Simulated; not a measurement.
# Isomers

Structures of C2H4NSi (charge +1), closed shell, relaxed at PBE0-D4/def2-TZVP (vibrations not checked; lower isomers may exist, and structures with a doubtful reference or unclear bonds are left out). Basis: def2-TZVPP; cores frozen in the correlated methods. B3LYP uses VWN-RPA correlation.

(1) Rank them by CCSD(T) energy, lowest first, and give each one's height above the lowest. Links in brackets join atoms within 1.22 times the sum of their covalent radii (1.1 for two metals). (To be estimated.)
A.
C₂H₄NSi ([CH2]1[CH2]2[N][Si]12), total charge +1
```
8
angstrom
C -0.4858 0.3474 -0.3632
C 0.3926 -0.2019 0.7831
Si 0.4956 -1.4142 -0.7034
N -0.0991 -0.2302 -1.6822
H -0.0499 1.3650 -0.4876
H -1.5559 0.3612 -0.1611
H 1.3665 0.2759 0.8901
H -0.0639 -0.5031 1.7243
```
B.
C₂H₄NSi ([CH][C][SiH][NH2]), total charge +1
```
8
angstrom
C 0.4593 -2.3468 0.3232
Si 0.5056 0.5753 -0.1190
C 0.4356 -1.1524 0.1452
N -0.8796 1.4500 -0.1613
H -1.8016 1.0500 -0.0416
H -0.8979 2.4509 -0.3109
H 1.7624 1.3016 -0.3090
H 0.4748 -3.4069 0.4815
```
C.
C₂H₄NSi ([NH2][C][C][SiH2]), total charge +1
```
8
angstrom
C 0.1252 0.3546 0.1503
C -0.2564 -0.7261 -0.3079
Si 0.6535 1.8508 0.7849
N -0.6520 -1.8465 -0.7831
H 1.8605 2.4874 0.2400
H -0.1033 2.4893 1.8707
H -0.1471 -2.3053 -1.5313
H -1.4804 -2.3043 -0.4235
```
D.
C₂H₄NSi ([NH2][C]1[CH][SiH]1), total charge +1
```
8
angstrom
C -0.5828 0.1875 0.0068
Si 1.0259 0.7320 -0.1673
C 0.3487 -0.8699 0.1159
N 0.3114 -2.1586 0.3151
H -1.6609 0.2635 0.0561
H 1.1570 -2.7054 0.3510
H 2.1210 1.6940 -0.3762
H -0.5638 -2.6475 0.4392
```

(2) Do PBE-D4, r2SCAN-D4, PBE0-D4, B3LYP-D4, wB97M-V, HF, MP2 give the same order? (A judgement: the text doesn't fix the answer.)

The T1 diagnostic stays at or below 0.024. The restricted Hartree–Fock reference is unstable towards an unrestricted one at one or more of these structures.

For scale, one of the runs: CCSD(T)/def2-TZVPP, 191 basis functions, launched by `dft run in.yaml --threads 2 --pin off --events-out ev --progress --plain --max-ram 4352MiB`. Hardware: 2 CPU threads of an Intel Xeon Platinum 8259CL, shared host. Wall time 57 s; peak host memory 2.1 GiB.

Results:

(1) The calculation gives: B (0.0 kJ/mol), C (111.5 kJ/mol), D (115.8 kJ/mol), A (290.3 kJ/mol). Heights count from the lowest.

(2) Computed: Lowest first: PBE-D4 B < D < C < A; PBE0-D4 B < D < C < A; wB97M-V B < D < C < A. The others agree with CCSD(T).
